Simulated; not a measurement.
Coupled-cluster diagnostics for Au(NCMe)Me (C₃H₆AuN).

Geometry of the singlet (r2SCAN-D4/def2-SVP):

```xyz
11

Au    1.051    0.980   -0.086
N    -0.443   -0.436    0.015
C    -1.291   -1.226    0.084
C    -2.347   -2.211    0.169
H    -1.959   -3.145    0.602
H    -2.748   -2.424   -0.834
H    -3.164   -1.837    0.805
C     2.512    2.372   -0.175
H     2.921    2.580    0.829
H     2.127    3.319   -0.591
H     3.341    2.028   -0.817
```

In the def2 sets Au takes a core potential; there is no spin–orbit coupling. Correlated methods freeze 4 core orbitals; core or outer-core shells of Au are correlated, in sets that lack core-valence functions.

Question: Estimate the CCSD(T) correlation energy, the shares of MP2 and (T), T1 and the reference's ⟨S²⟩ for: charge 0, singlet, own geometry in def2-TZVP; and the rough time on 4 threads of Arm Neoverse V1 on a shared host.

Answer: 
```csv
state,basis,correlation (eV),MP2 share (%),(T) share (%),T1,⟨S²⟩ (pure),wall time
"charge 0, singlet, own geometry",def2-TZVP,-32.195,97.5,3.9,0.016,0.00 (0.00),3 min
```
Customary marks for T1 are 0.02 (closed shells), 0.045 (open shells) and about 0.05 (3d metals). T1 stays under 0.02 throughout.
